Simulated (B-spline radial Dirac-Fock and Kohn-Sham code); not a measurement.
# The S-like isoelectronic sequence (16 electrons), Z = 79 to 86

Calculated with a B-spline atomic structure program, using relaxed Dirac-Fock hole states (ΔSCF) with Breit and QED corrections and a finite nucleus. Binding energies in eV, tabulated ground configurations ([Ne] 3s2 3p4 throughout). The model has no electron correlation.

```tsv
ion	1s	2s	3s	outermost level	NIST ionisation energy
Au⁶³⁺	85939.4	19358.9	7694.1	7157.8 (3p)	6997 ± 19
Hg⁶⁴⁺	88451.5	19975.8	7943.1	7381.9 (3p)	7211 ± 24
Tl⁶⁵⁺	91012.2	20606.1	8197.1	7609.9 (3p)	7430 ± 30
Pb⁶⁶⁺	93621.8	21249.9	8456.2	7841.9 (3p)	7650 ± 40
Bi⁶⁷⁺	96281.5	21907.6	8720.6	8077.9 (3p)	7870 ± 40
Po⁶⁸⁺	?	?	?	?	?
At⁶⁹⁺	101755.4	23265.9	9265.6	8562.1 (3p)	8330 ± 50
Rn⁷⁰⁺	104567.5	23966.5	9546.2	8810.4 (3p)	8570 ± 60
```

Question: Fill in the row of Po⁶⁸⁺.

Answer: 1s 98991.7, 2s 22579.4, 3s 8990.4, outermost 8317.9 (3p), NIST 8100 ± 50 eV.

NIST's values are for the lowest levels; a dash marks a value that is missing or belongs to another shell. Their kind here: theoretical. Where a p, d or f shell is open in either ion the computed value averages over both j values and all terms, while the table refers to the lowest levels; that difference holds spin-orbit splitting (largest in heavy or highly charged ions), term energies where several electrons share open shells, and correlation, and it can reach 10 % or more.
